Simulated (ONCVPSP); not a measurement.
**Before and after: ONCV potential for Cm**

ONCVPSP 4.0.1 input, shortened (lines: element, Z, core and valence counts, functional; n l f; lmax; l rc ep ncon nbas qcut; lloc lpopt rc5 dvloc0; l nproj debl; icmod fcfact rcfact), PBE, scalar-relativistic:

```
  Cm 96.00   13    5        4      upf
    1    0    2.00
    2    0    2.00
    2    1    6.00
    3    0    2.00
    3    1    6.00
    3    2   10.00
    4    0    2.00
    4    1    6.00
    4    2   10.00
    4    3   14.00
    5    0    2.00
    5    1    6.00
    5    2   10.00
    5    3    7.00
    6    0    2.00
    6    1    6.00
    6    2    1.00
    7    0    1.75
    3
    0    2.25    0.00    4    8    6.30
    1    2.50    0.00    4    8    7.00
    2    3.10    0.00    3    7    5.00
    3    1.15    0.00    3    6    9.60
    4    5    1.00    6.00
    0    2    1.70
    1    2    3.30
    2    2    0.90
    3    1    2.40
    3    1.75    1.15
```

All-electron outer shells of the reference configuration (PBE, scalar-relativistic, ld1.x):

```json
{"shell": "5d", "level (eV)": "-122.53", "outermost node (bohr)": "0.40", "outermost maximum (bohr)": "0.73"}
{"shell": "6s", "level (eV)": "-57.54", "outermost node (bohr)": "0.72", "outermost maximum (bohr)": "1.23"}
{"shell": "6p", "level (eV)": "-27.44", "outermost node (bohr)": "0.82", "outermost maximum (bohr)": "1.49"}
{"shell": "5f", "level (eV)": "-8.29", "outermost node (bohr)": "0.40", "outermost maximum (bohr)": "0.91"}
{"shell": "7s", "level (eV)": "-5.80", "outermost node (bohr)": "1.60", "outermost maximum (bohr)": "3.19"}
{"shell": "6d", "level (eV)": "-3.36", "outermost node (bohr)": "0.98", "outermost maximum (bohr)": "2.22"}
```

Change: s: qcut 4.1; p: qcut 4.5; d: qcut 3.2; f: qcut 6.2.

Cutoffs: the cutoffs (Ha) at which the residual kinetic energy of the hardest occupied pseudo-wave falls to 1 and 0.1 mHa per electron; they do not see the model core or the augmentation charge, which bear on the density cutoff. Errors are all-electron minus pseudo energies relative to the spin-unpolarised reference configuration.

Task: What does the change do?

Result: The bound ghosts move from p, s to d, p, s; the lowest positive-energy flag moves from d at 57.8 eV to none; the number of tests with a reliable result goes from 3 to 4; of the 3 tests that both files solve, the error grows in 2 and shrinks in 0 by more than 15 % and 0.3 meV (median size 3.5 → 4.1 meV); the range in which the s phases agree narrows (upper end 4.8 → 3.7); the range in which the p phases agree narrows (upper end at the end of the scan → -0.5).

```tsv
quantity	base	changed
cutoffs, loose and tight	112 Ha, 181 Ha	not determined
bound ghosts	s, p	s, d, p
GHOST(+) flags under 300 eV	d at 57.8 eV	none
tests with a reliable result	3 of 4	4 of 4
error for 5f7 6s2 6p6 6d1 7s2, meV [ΔE -1.29 eV]	+0.8	+0.8
error for 5f7 6s2 6p6 6d1 7s1, meV [ΔE 5.85 eV]	-3.5	-4.1
error for 5f7 6s2 6p6 6d1 7s0, meV [ΔE 18.69 eV]	-11	-17
s: phases at 2.29 bohr within 0.05 rad from the reference energy up to (Ha; the scan ends near 5)	4.8	3.7
p: phases at 2.53 bohr within 0.05 rad from the reference energy up to (Ha; the scan ends near 5)	to the end of the scan	-0.5
d: phases at 3.14 bohr within 0.05 rad from the reference energy up to (Ha; the scan ends near 5)	2.1	3.8
f: phases at 1.16 bohr within 0.05 rad from the reference energy up to (Ha; the scan ends near 5)	to the end of the scan	to the end of the scan
rms error of d²Exc/dni dnj with the model core, mHa	3.04	3.14
```

 A true bound ghost makes a file unfit for plane-wave use even where its test errors are small: the radial tests pick states by their node count and pass the ghost by.

Of two timed runs behind this, the shorter took 4.8 s of wall time and the longer 4.9 s, on one thread (processor not recorded).
